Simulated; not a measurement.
Task: Predict a relaxed structure of TiO(hfac)2 (C₁₀H₂F₁₂O₅Ti), charge 0, singlet, at r2SCAN-D4/def2-SVP.

Result: 
```xyz
30

Ti    0.635   -0.003   -0.563
O     1.827   -0.009   -1.620
O    -0.885   -0.974   -1.466
C    -1.856   -0.568   -2.166
C    -2.700   -1.697   -2.773
F    -3.242   -2.426   -1.794
F    -1.929   -2.490   -3.518
F    -3.687   -1.222   -3.542
C    -2.212    0.768   -2.384
C    -1.489    1.782   -1.744
C    -1.929    3.245   -1.884
F    -0.927    3.977   -2.373
F    -2.263    3.728   -0.684
F    -2.984    3.372   -2.699
O    -0.477    1.619   -1.004
H    -3.074    1.013   -3.002
O     1.355    0.971    1.049
C     1.931    0.568    2.100
C     2.439    1.698    3.004
F     1.406    2.436    3.421
F     3.275    2.483    2.325
F     3.081    1.225    4.079
C     2.097   -0.768    2.486
C     1.543   -1.782    1.697
C     1.621   -3.244    2.158
F     2.222   -3.983    1.226
F     0.386   -3.719    2.348
F     2.301   -3.369    3.303
O     0.930   -1.621    0.603
H     2.606   -1.011    3.417
```
Point group C2v (tolerance 0.1 Å). The metal has 5 neighbours: O 1.59 Å, O 2.02 Å, O 2.02 Å, O 2.02 Å, O 2.02 Å. This is one stationary point.

Single mean-field runs in def2-SVP are fitted with def2-universal-jkfit.

The r2SCAN-D4/def2-SVP relaxation behind this (30 atoms in its input) needed 98 s (wall time) on one NVIDIA H100 GPU, with 2 threads of AMD EPYC 7R13. The command was `dft run in.yaml --threads 2 --pin off --events-out ev --progress --plain --max-ram 32768MiB --backend cuda --devices 0, --max-vram 18GiB`. The host and GPU were shared with other jobs. The program was a development build.
